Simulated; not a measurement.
`[CH2][Si](O)(O)F`• → `CO[Si](O)F`•  (isomerisation)

Calculated with an electronic-structure code (gas phase, PBE0-D4/def2-TZVP geometries, no zero-point term in ΔE). CCSD(T)/CBS adds triple-zeta CCSD(T) − MP2 to the extrapolated MP2 energy (def2 sets, frozen cores). Functionals use def2-TZVPP. HSE06 is defined as in plane-wave codes. Open shells (•) are unrestricted, without spin–orbit coupling. One conformer a species, not always the lowest.

```
             level  ΔE (kcal/mol)  difference from CCSD(T)/CBS
       LDA (SPW92)           12.8                         -8.5
            PBE-D4           15.2                         -6.1
         revPBE-D4           15.8                         -5.5
         r2SCAN-D4           20.3                         -1.0
        r2SCANh-D4           21.0                         -0.3
      CAM-B3LYP-D4           19.4                         -1.9
           ωB97M-V           21.5                          0.2
          PBE-QIDH           20.6                         -0.7
              BLYP           15.5                         -5.8
             HSE06           18.3                         -3.0
             BHLYP           22.0                          0.7
     CCSD/def2-SVP           18.5                         -2.8
     HF/def2-TZVPP           25.3                          4.0
SCS-MP2/def2-TZVPP           19.8                         -1.5
     MP2/CBS(def2)           19.9                         -1.4
    CCSD/CBS(def2)           22.4                          1.1
       CCSD(T)/CBS           21.3                            0
```

Largest T1 diagnostic among the species: 0.014.

Leaving LDA and LC-ωPBE aside and taking each functional with its dispersion term where it has one, the values, not all of them listed here, spread over 7.1 kcal/mol, from PBE-D4 to BHLYP-D4. LDA lies −2.1 kcal/mol from PBE without D4. From BLYP to BHLYP (50 % exact exchange), in def2-TZVPP and without D4, ΔE moves by +6.5 kcal/mol. In def2-TZVPP, CCSD(T) changes the Hartree–Fock value by −4.4 kcal/mol (the triples alone add −1.1 kcal/mol) and MP2 changes it by −5.7 kcal/mol.

CCSD(T)/CBS has its own doubt, a few kJ/mol and more with outer-core shells, so smaller differences from it don't rank the levels.

Wall times of runs on species here (9 atoms): revPBE-D4/def2-TZVPP single point (2 runs), 2.1 to 2.5 s each; PBE0-D4/def2-TZVPP single point (2 runs), 3 to 3.4 s each; BHLYP-D4/def2-TZVPP single point (2 runs), 3.7 to 4.3 s each; r2SCANh-D4/def2-TZVPP single point (2 runs), 5.5 to 6 s each; CCSD(T)/def2-SVP single point (2 runs), 10 to 11 s each; CCSD(T)/def2-TZVPP single point (2 runs), 9.5 to 14 min each. They ran on 4 threads of Arm Neoverse V2 (where recorded). Some hosts were shared, and the program was a development build.
